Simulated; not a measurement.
Pulling on the O4–H5 bond in H5InO2 (SMILES O.[OH][InH2]) (multiplicity 1 held, fragments rigid). Energies count from the point at 0.961 Å.
Geometry at that point (charge 0, multiplicity 1):
```xyz
8

In     0.42007    -0.21889    -0.13917
H      0.74274    -1.68269     0.69630
H      1.37729     0.96604    -0.92664
O     -1.56395    -0.04575    -0.71796
H     -2.07296    -0.86119    -0.70165
O     -0.75308     1.19359     1.41674
H     -1.48614     0.97471     0.78551
H     -0.60795     2.14583     1.37559
```

Restricted levels (R-, RO-) in cc, def2 and unpolarised 6-31G sets keep to the state of the molecule at rest. Active spaces are followed from a long bond inwards. Curves can end on different states.

Cores are frozen in the correlated methods. Filled d and f shells under p-block atoms count as core.

Run with Gaussian orbitals.  In def2 rows elements past Kr take small-core potentials, without spin–orbit coupling.

Energies in kcal/mol.

```
R (Å)  R-MP2/def2-SVP  R-SCS-MP2/def2-SVP  FIC-NEVPT4(SD) on CASSCF(4,3)/def2-SVP  FIC-MRCISD+Q on CASSCF(4,3)/def2-SVP
-----  --------------  ------------------  --------------------------------------  ------------------------------------
0.769            38.4                38.4                                    38.5                                  37.8
0.865             7.7                 7.7                                     7.8                                   [?]
0.961             0.0                 0.0                                     0.0                                   0.0
1.058             4.4                 4.3                                     4.3                                   4.5
1.154            14.8                14.6                                    14.6                                  14.8
1.298            34.9                34.5                                    34.1                                   [?]
1.442            55.9                55.0                                    53.7                                  53.8
1.682            86.7                84.9                                    80.5                                  80.2
1.923           110.6               107.5                                    97.9                                  97.3
2.211           130.2               125.5                                   108.8                                 108.0
2.596           143.4               136.0                                   114.1                                   [?]
3.076           144.0               132.6                                   115.6                                 114.6
```

Task: Some entries are withheld; supply them.

Result: 
- 2.596, FIC-MRCISD+Q on CASSCF(4,3)/def2-SVP: 113.1
- 0.865, FIC-MRCISD+Q on CASSCF(4,3)/def2-SVP: 7.4
- 1.298, FIC-MRCISD+Q on CASSCF(4,3)/def2-SVP: 34.3

Doubts at one or more of the structures used: a restricted determinant that unrestricted orbitals would lower (R-MP2/def2-SVP, R-SCS-MP2/def2-SVP); active orbitals that take no part (FIC-NEVPT4(SD) on CASSCF(4,3)/def2-SVP, FIC-MRCISD+Q on CASSCF(4,3)/def2-SVP).
